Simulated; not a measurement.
`N=C([SiH3])[SiH3]` + `N[SiH](Cl)Cl` → `[SiH3]N[SiH](Cl)Cl` + `N=C[SiH3]`  (ligand exchange at the Si–C bond)

Gas-phase electronic energies from the program, PBE0-D4/def2-TZVP geometries. CBS: MP2 limit from def2 TZ/QZ plus the TZ coupled-cluster correction, frozen cores. DFT in def2-TZVPP. One conformer a species, not always the lowest.

| level | ΔE (kJ/mol) |
| --- | --- |
| LDA (SPW92) | -50.4 |
| BHLYP-D4 | -69.7 |
| r2SCAN0 | -63.5 |
| MP2/def2-QZVPP | -67.0 |

Question: What does CCSD(T)/CBS give? (Estimate.)

Answer: the program gave: -64.6 kJ/mol. The listed levels differ from it by 14.2, -5.1, 1.1, -2.4 kJ/mol.

Largest T1 diagnostic among the species: 0.013.

In def2-TZVPP, CCSD(T) changes the Hartree–Fock value by +13.8 kJ/mol (the triples alone add +2.9 kJ/mol) and MP2 changes it by +11.9 kJ/mol. From BLYP to BHLYP (50 % exact exchange), in def2-TZVPP and without D4, ΔE moves by −12.2 kJ/mol. Leaving LDA and LC-ωPBE aside and taking each functional with its dispersion term where it has one, the values, not all of them listed here, spread over 18.5 kJ/mol, from BHLYP-D4 to PBE-D4.

CCSD(T)/CBS has its own doubt, a few kJ/mol and more with outer-core shells, so smaller differences from it don't rank the levels.

Wall-clock times of runs on species here (7 to 11 atoms): PBE-D4/def2-TZVPP single point (4 runs), 1.6 to 4.2 s each; PBE0-D4/def2-TZVP vibrational analysis (4 runs), 52 s to 3.5 min each. They ran on 2 to 4 threads of various AMD EPYC and Arm Neoverse processors. The hosts were shared with other jobs. The program was a development build.
